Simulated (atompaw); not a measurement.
**How hard is this dysprosium PAW (atompaw) potential?**

* Element: dysprosium (Dy)
* Generator: atompaw 4.2.0.5
* Type: PAW
* Functional: PBE
* Relativity: scalar-relativistic
* Frozen core: [Kr] 4d10
* Valence charge: 20
* Reference configuration: 4f10 5s2 5p6 5d0 6s1.75 6p0.25
* Partial waves: 5s (bound): rc 2.20 bohr; 6s (bound): rc 2.45 bohr; 5p (bound): rc 1.90 bohr; 6p (bound): rc 3.00 bohr; 5d (bound, empty): rc 3.00 bohr; 5d channel at 1.75 Ry: rc 3.00 bohr; 4f (bound): rc 1.10 bohr; 4f channel at 0.5 Ry: rc 1.10 bohr
* Local potential: ultrasoft scheme with l = 4 at 0 Ry, radius 1.95 bohr
* Core correction: smooth core density matched at 1.75 bohr
* Augmentation charge: besselshape compensation charge, radius 2.95 bohr; PAW radius 3.00 bohr; waves and projectors: custom polynom vanderbiltortho

The pseudo-atom Hamiltonian at the reference potential is diagonalised in spherical Bessel functions j_l(qr) that vanish at 20 bohr, with q² up to the cutoff. All-electron valence levels (Ry): 5s -3.6239, 6s -0.2913, 5p -1.8914, 6p -0.0981, 5d -0.1061, 4f -0.2560.

**Question.** How do the lowest levels (Ry) of each channel move with the cutoff, and are there ghosts?

**Answer.**

```json
{"cutoff (Ry)": "8", "s #1": "-3.6105", "s #2": "-0.2908", "p #1": "-1.5141", "p #2": "-0.0979", "p #3": "0.0350", "d #1": "-0.1038", "f #1": "0.0826", "Σ f·Δε (mRy)": "5678.1"}
{"cutoff (Ry)": "18", "s #1": "-3.6237", "s #2": "-0.2913", "p #1": "-1.8906", "p #2": "-0.0980", "p #3": "0.0350", "d #1": "-0.1060", "f #1": "0.0826", "Σ f·Δε (mRy)": "3391.4"}
{"cutoff (Ry)": "35", "s #1": "-3.6239", "s #2": "-0.2913", "p #1": "-1.8914", "p #2": "-0.0980", "p #3": "0.0350", "d #1": "-0.1061", "f #1": "0.0826", "Σ f·Δε (mRy)": "3386.5"}
{"cutoff (Ry)": "55", "s #1": "-3.6239", "s #2": "-0.2913", "p #1": "-1.8914", "p #2": "-0.0980", "p #3": "0.0350", "d #1": "-0.1061", "f #1": "0.0826", "Σ f·Δε (mRy)": "3385.9"}
{"cutoff (Ry)": "90", "s #1": "-3.6239", "s #2": "-0.2913", "p #1": "-1.8914", "p #2": "-0.0980", "p #3": "0.0350", "d #1": "-0.1061", "f #1": "-0.2377", "Σ f·Δε (mRy)": "183.4"}
{"cutoff (Ry)": "140", "s #1": "-3.6239", "s #2": "-0.2913", "p #1": "-1.8914", "p #2": "-0.0980", "p #3": "0.0350", "d #1": "-0.1061", "f #1": "-0.2514", "Σ f·Δε (mRy)": "46.6"}
{"cutoff (Ry)": "230", "s #1": "-3.6239", "s #2": "-0.2913", "p #1": "-1.8914", "p #2": "-0.0980", "p #3": "0.0350", "d #1": "-0.1061", "f #1": "-0.2557", "Σ f·Δε (mRy)": "3.4"}
{"cutoff (Ry)": "400", "s #1": "-3.6239", "s #2": "-0.2913", "p #1": "-1.8914", "p #2": "-0.0980", "p #3": "0.0350", "d #1": "-0.1061", "f #1": "-0.2560", "Σ f·Δε (mRy)": "0.0"}
```

Result: no extra level below or beside the all-electron valence levels (s, p, d, f tested); 10 mRy is reached at 180 Ry and 1 mRy at 300 Ry.

Run time: the atompaw run behind this took 72 s of wall time on one thread (processor not recorded).
